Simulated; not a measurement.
Results at the PBE0-D4/def2-TZVP geometry: HOMO energy (B3LYP/def2-TZVPP) -6.56 eV; HOMO energy (ωB97M-V/def2-TZVPP) -8.86 eV; size of the dipole moment (ωB97M-V/def2-TZVPP) 1.14 D.

Each molecule was computed in one conformer, which needn't be the lowest.

Q: Which molecule gave them?
A. `CC[BH][AlH][CH3]`
B. `CC1(F)[SiH2]C1=O`
C. `C[S][InH][Zn][CH2][GeH3]`
D. `C/C=N/C(C)=O`

A: A. The others give `CC1(F)[SiH2]C1=O`: -6.52, -8.88, 3.55; `C[S][InH][Zn][CH2][GeH3]`: -6.35, -8.50, 2.94; `C/C=N/C(C)=O`: -7.02, -9.66, 2.90.

B3LYP here is the variant with VWN-RPA as its local correlation; programs differ in this.

Wall time of a run on species here: PBE0-D4/def2-TZVP vibrational analysis, 3.4 min. It ran on 4 threads of Arm Neoverse V1. Shared host; development build.
